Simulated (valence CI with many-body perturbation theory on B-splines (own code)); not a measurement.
## Rf XCI: calculated level list

Computed by configuration interaction combined with many-body perturbation theory (CI+MBPT): four valence electrons over a frozen Dirac-Fock core [Ne], a basis of 11 s, 11 p, 9 d, 7 f, 5 g, 2 h, 1 i functions for each j, with the one-electron correlation potential Σ1, the two-electron term Σ2, the three-electron term Σ3, Breit, model QED; selected CI, second order for the rest (own B-spline code, finite nucleus).

No measured spectrum was set against this ion. As an estimate, large intervals hold to a few tenths of a per cent, small ones and those within an open d or f shell to about a per cent.

Levels 1 to 45 of 77, with energies above the lowest level, (3s^2 3p1/2^2) J=0. "Leading %" is the weight of the configuration and term that name the level; weights of strongly mixed levels are sums over their largest components and can fall short. In the jj column 3d3/2^4 stands for four electrons in 3d with j = 3/2. Lifetimes count E1, E2, E3, M1 and M2 decay at the calculated energies, and are blank where another channel may lead or the interval is too uncertain; long ones can be off by a factor of two.

| No. | Configuration | Term | J | E (eV) | Leading % | g | Second component | Lifetime | Leading jj |
| --- | --- | --- | --- | --- | --- | --- | --- | --- | --- |
| 1 | 3s2.3p2 | 3P | 0 | 0.0 | 67 |  | 33 % 3s2.3p2 1S |  | 3s^2 3p1/2^2 (100 %) |
| 2 | 3s2.3p2 | 3P | 1 | 1966.6 | 100 | 1.475 |  | 23.7 ps | 3s^2 3p1/2 3p3/2 (100 %) |
| 3 | 3s2.3p2 | 1D | 2 | 1979.1 | 66 | 1.137 | 34 % 3s2.3p2 3P | 255 ps | 3s^2 3p1/2 3p3/2 (100 %) |
| 4 | 3s.3p3 | 3P° | 2 | 2268.9 | 48 | 1.459 | 23 % 3s.3p3 5S° | 13.4 ps | 3s 3p1/2^2 3p3/2 (96 %) |
| 5 | 3s.3p3 | 1P° | 1 | 2301.0 | 22 | 1.022 | 20 % 3s.3p3 3D° | 108 fs | 3s 3p1/2^2 3p3/2 (68 %) |
| 6 | 3s2.3p.3d | 3F° | 2 | 2306.0 | 73 | 0.753 | 19 % 3s2.3p.3d 1D° | 34.0 ps | 3s^2 3p1/2 3d3/2 (97 %) |
| 7 | 3s2.3p.3d | 3D° | 1 | 2390.3 | 35 | 0.912 | 22 % 3s2.3p.3d 1P° | 7.25 fs | 3s^2 3p1/2 3d3/2 (68 %) |
| 8 | 3s.3p2.3d | 3D | 1 | 2616.3 | 48 | 0.460 | 33 % 3s.3p2.3d 5F | 7.16 ps | 3s 3p1/2^2 3d3/2 (100 %) |
| 9 | 3s.3p2.3d | 3D | 2 | 2628.7 | 30 | 1.081 | 15 % 3s.3p2.3d 3F | 6.81 ps | 3s 3p1/2^2 3d3/2 (100 %) |
| 10 | 3s2.3p.3d | 3P° | 2 | 2726.4 | 48 | 1.265 | 35 % 3s2.3p.3d 3D° | 464 fs | 3s^2 3p1/2 3d5/2 (99 %) |
| 11 | 3s2.3p.3d | 3F° | 3 | 2730.7 | 46 | 1.083 | 31 % 3s2.3p.3d 1F° | 564 fs | 3s^2 3p1/2 3d5/2 (100 %) |
| 12 | 3s.3p2.3d | 3D | 3 | 3029.8 | 39 | 1.311 | 16 % 3s.3p2.3d 5D | 549 fs | 3s 3p1/2^2 3d5/2 (100 %) |
| 13 | 3s.3p2.3d | 3D | 2 | 3053.1 | 26 | 1.031 | 23 % 3s.3p2.3d 3F | 518 fs | 3s 3p1/2^2 3d5/2 (100 %) |
| 14 | 3s2.3p2 | 3P | 2 | 3960.1 | 66 | 1.302 | 34 % 3s2.3p2 1D | 5.74 ps | 3s^2 3p3/2^2 (99 %) |
| 15 | 3s2.3p2 | 1S | 0 | 3991.4 | 66 |  | 32 % 3s2.3p2 3P | 7.17 ps | 3s^2 3p3/2^2 (99 %) |
| 16 | 3s.3p3 | 3D° | 2 | 4216.0 | 50 | 1.494 | 43 % 3s.3p3 5S° | 79.9 fs | 3s 3p1/2 3p3/2^2 (94 %) |
| 17 | 3s.3p3 | 3D° | 3 | 4247.1 | 94 | 1.290 |  | 117 fs | 3s 3p1/2 3p3/2^2 (94 %) |
| 18 | 3s.3p3 | 3P° | 0 | 4257.7 | 76 |  | 24 % 3s2.3p.3d 3P° | 85.1 fs | 3s 3p1/2 3p3/2^2 (76 %) |
| 19 | 3s.3p3 | 1D° | 2 | 4276.0 | 44 | 1.104 | 21 % 3s2.3p.3d 3D° | 39.4 fs | 3s 3p1/2 3p3/2^2 (58 %) |
| 20 | 3s.3p3 | 3P° | 1 | 4281.6 | 22 | 1.218 | 20 % 3s2.3p.3d 3P° | 60.0 fs | 3s 3p1/2 3p3/2^2 (65 %) |
| 21 | 3s.3p3 | 3P° | 1 | 4306.9 | 35 | 1.305 | 26 % 3s.3p3 3S° | 11.3 fs | 3s 3p1/2 3p3/2^2 (99 %) |
| 22 | 3s2.3p.3d | 3F° | 3 | 4333.2 | 49 | 1.054 | 38 % 3s2.3p.3d 1F° | 17.1 fs | 3s^2 3p3/2 3d3/2 (95 %) |
| 23 | 3s2.3p.3d | 3P° | 0 | 4352.8 | 76 |  | 24 % 3s.3p3 3P° | 10.4 fs | 3s^2 3p3/2 3d3/2 (76 %) |
| 24 | 3s2.3p.3d | 3P° | 1 | 4353.3 | 35 | 1.130 | 26 % 3s2.3p.3d 3D° | 7.87 fs | 3s^2 3p3/2 3d3/2 (65 %) |
| 25 | 3s.3p3 | 1D° | 2 | 4356.7 | 33 | 1.039 | 28 % 3s2.3p.3d 3D° | 6.54 fs | 3s^2 3p3/2 3d3/2 (52 %) |
| 26 | 3s.3p2.3d | 5F | 2 | 4539.1 | 36 | 1.070 | 16 % 3s.3p2.3d 3F | 443 fs | 3s 3p1/2 3p3/2 3d3/2 (89 %) |
| 27 | 3s.3p2.3d | 5D | 0 | 4546.4 | 77 |  | 14 % 3s.3p2.3d 3P | 2.14 ps | 3s 3p1/2 3p3/2 3d3/2 (97 %) |
| 28 | 3s.3p2.3d | 5D | 1 | 4549.4 | 47 | 1.076 | 24 % 3s.3p2.3d 5F | 567 fs | 3s 3p1/2 3p3/2 3d3/2 (100 %) |
| 29 | 3s.3p2.3d | 5F | 3 | 4558.4 | 39 | 1.093 | 36 % 3s.3p2.3d 3F | 492 fs | 3s 3p1/2 3p3/2 3d3/2 (99 %) |
| 30 | 3s.3p2.3d | 3G | 4 | 4585.6 | 33 | 1.113 | 23 % 3s.3p2.3d 1G | 5.00 ps | 3s 3p1/2 3p3/2 3d3/2 (99 %) |
| 31 | 3p4 | 3P | 2 | 4588.3 | 32 | 1.250 | 16 % 3p4 1D | 55.5 fs | 3s 3p1/2 3p3/2 3d3/2 (50 %) |
| 32 | 3s.3p2.3d | 3F | 2 | 4603.9 | 48 | 0.899 | 12 % 3s2.3d2 3F | 36.5 fs | 3s 3p1/2 3p3/2 3d3/2 (82 %) |
| 33 | 3p4 | 1S | 0 | 4613.3 | 35 |  | 18 % 3p4 3P | 48.9 fs | 3p1/2^2 3p3/2^2 (54 %) |
| 34 | 3s.3p2.3d | 3D | 3 | 4620.6 | 26 | 1.101 | 22 % 3s.3p2.3d 1F | 15.0 fs | 3s 3p1/2 3p3/2 3d3/2 (100 %) |
| 35 | 3s.3p2.3d | 3P | 1 | 4629.1 | 23 | 1.321 | 16 % 3s.3p2.3d 5P | 14.1 fs | 3s 3p1/2 3p3/2 3d3/2 (99 %) |
| 36 | 3s.3p2.3d | 3G | 3 | 4632.0 | 29 | 1.045 | 18 % 3s.3p2.3d 3F | 14.2 fs | 3s 3p1/2 3p3/2 3d3/2 (100 %) |
| 37 | 3s.3p2.3d | 3D | 1 | 4634.0 | 43 | 1.050 | 16 % 3s.3p2.3d 5P | 13.3 fs | 3s 3p1/2 3p3/2 3d3/2 (100 %) |
| 38 | 3s.3p2.3d | 3D | 2 | 4641.9 | 17 | 1.224 | 12 % 3p4 3P | 9.53 fs | 3s 3p1/2 3p3/2 3d3/2 (80 %) |
| 39 | 3s2.3d2 | 3F | 2 | 4673.1 | 22 | 0.979 | 20 % 3s.3p2.3d 3F | 7.23 fs | 3s 3p1/2 3p3/2 3d3/2 (48 %) |
| 40 | 3s.3p2.3d | 3D | 1 | 4680.9 | 35 | 0.993 | 28 % 3s.3p2.3d 1P | 6.97 fs | 3s 3p1/2 3p3/2 3d3/2 (99 %) |
| 41 | 3s2.3p.3d | 3F° | 4 | 4684.7 | 99 | 1.222 |  | 14.5 ps | 3s^2 3p3/2 3d5/2 (99 %) |
| 42 | 3s2.3d2 | 3P | 0 | 4686.4 | 25 |  | 24 % 3p4 1S | 8.88 fs | 3s^2 3d3/2^2 (38 %) |
| 43 | 3s2.3p.3d | 1D° | 2 | 4701.8 | 45 | 1.193 | 43 % 3s2.3p.3d 3P° | 633 fs | 3s^2 3p3/2 3d5/2 (99 %) |
| 44 | 3s2.3p.3d | 3D° | 3 | 4730.1 | 68 | 1.203 | 30 % 3s2.3p.3d 1F° | 278 fs | 3s^2 3p3/2 3d5/2 (98 %) |
| 45 | 3s2.3d2 | 3F | 2 | 4733.4 | 32 | 0.891 | 16 % 3s.3p2.3d 3F | 4.82 fs | 3s 3p1/2 3p3/2 3d3/2 (48 %) |

The ionisation energy to 3s2.3p 2P°_1/2 of the next ion comes out as 15754 eV (NIST: 15800 ± 300 eV (theoretical)). All 77 levels together are meant to be complete up to 5201.9 eV.

Time and hardware: the run behind this took 3 min of wall time on one thread of Arm Neoverse V2. The host was shared with other jobs, which can slow a run.
